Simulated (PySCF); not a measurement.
**Assignment exercise: C$_{6}$H$_{5}$FO**

Molfile (atoms numbered from 1):
```
C6H5FO
     RDKit          3D

 13 13  0  0  0  0  0  0  0  0999 V2000
    2.4413    0.3013   -0.3172 O   0  0  0  0  0  0  0  0  0  0  0  0
    1.1142    0.0977   -0.1729 C   0  0  0  0  0  0  0  0  0  0  0  0
    0.4973   -0.9670   -0.8126 C   0  0  0  0  0  0  0  0  0  0  0  0
   -0.8657   -1.1721   -0.6626 C   0  0  0  0  0  0  0  0  0  0  0  0
   -1.6289   -0.3219    0.1239 C   0  0  0  0  0  0  0  0  0  0  0  0
   -1.0230    0.7472    0.7700 C   0  0  0  0  0  0  0  0  0  0  0  0
    0.3300    0.9355    0.6106 C   0  0  0  0  0  0  0  0  0  0  0  0
    0.9549    1.9629    1.2235 F   0  0  0  0  0  0  0  0  0  0  0  0
    2.6893    1.0824    0.1891 H   0  0  0  0  0  0  0  0  0  0  0  0
    1.1041   -1.6233   -1.4246 H   0  0  0  0  0  0  0  0  0  0  0  0
   -1.3345   -2.0077   -1.1680 H   0  0  0  0  0  0  0  0  0  0  0  0
   -2.6930   -0.4856    0.2373 H   0  0  0  0  0  0  0  0  0  0  0  0
   -1.5827    1.4337    1.3932 H   0  0  0  0  0  0  0  0  0  0  0  0
  1  2  1  0
  2  3  2  0
  3  4  1  0
  4  5  2  0
  5  6  1  0
  6  7  2  0
  7  8  1  0
  7  2  1  0
  1  9  1  0
  3 10  1  0
  4 11  1  0
  5 12  1  0
  6 13  1  0
M  END
```

[PySCF 2.14.0 with density-fitted response routines: shieldings: GIAO B97-2/pcSseg-2; PBE0-D3(BJ)/def2-TZVP geometry; non-relativistic; isolated molecule; a single conformation]

Shifts are taken against calculated references (same method and geometry level): 13C and 1H vs TMS.

Q: Assign these signals to the numbered atoms. 13C{1H} NMR (computed): δ 159.9 (C), 153.1 (C), 131.4 (CH), 125.4 (CH), 122.6 (CH), 121.0 (CH).

A: 
159.9 → C7, aromatic carbon bearing fluorine: an ipso carbon deshielded by its heteroatom
153.1 → C2, aromatic carbon bearing oxygen: σ withdrawal by the attached heteroatom moves it downfield of the ring CH carbons
131.4 → C4, aromatic CH: the aromatic region
125.4 → C5, aromatic CH
122.6 → C3, aromatic CH
121.0 → C6, aromatic CH

C3 and C6 lie closer than the usual error of such a calculation, so a measured spectrum could show them in the other order.

Q: Assign these signals to the numbered atoms. 1H NMR (300 MHz, computed): δ 7.27 (m, 1H), 7.27 (m, 1H), 7.24 (m, 1H), 7.02 (m, 1H), 5.06 (br s, 1H).

A: 
| δ (ppm) | atoms | environment | reason |
| --- | --- | --- | --- |
| 7.27 | H11 | hydrogen on an aromatic CH | it sits in the deshielding region of the aromatic ring current |
| 7.27 | H13 | hydrogen on an aromatic CH | – |
| 7.24 | H10 | hydrogen on an aromatic CH | – |
| 7.02 | H12 | hydrogen on an aromatic CH | – |
| 5.06 | H9 | hydrogen on a phenol-type oxygen | exchangeable; this is the value without hydrogen bonding to other molecules |

H11 and H13; H13 and H10 lie closer than the usual error of such a calculation, so a measured spectrum could show them in the other order.

OH and NH positions are those of a molecule without intermolecular hydrogen bonds; in solution they move with solvent, concentration and temperature, and exchange usually removes their couplings. Splittings by 19F in the carbon and heteronuclear signals aren't shown, as no couplings were computed. Shifts are as computed. Against solution values, carbons near 30 ppm lie about +3 ppm off and those near 130 ppm about +7 ppm. Of 1211 compounds with measured shifts, 218 miss one by over three times the rms of a fit or turn the order of signals round; such compounds aren't used in these exercises. Multiplicities follow the n + 1 count of equivalent neighbours, as no J values were calculated; m marks all less simple cases, F and P coupling included.

Cost: the B97-2/pcSseg-2 NMR shielding run behind this (13 atoms in its input) needed 61 s on one thread of Arm Neoverse V1, with a peak memory of 1.6 GiB. The host was shared, so the time is rough.
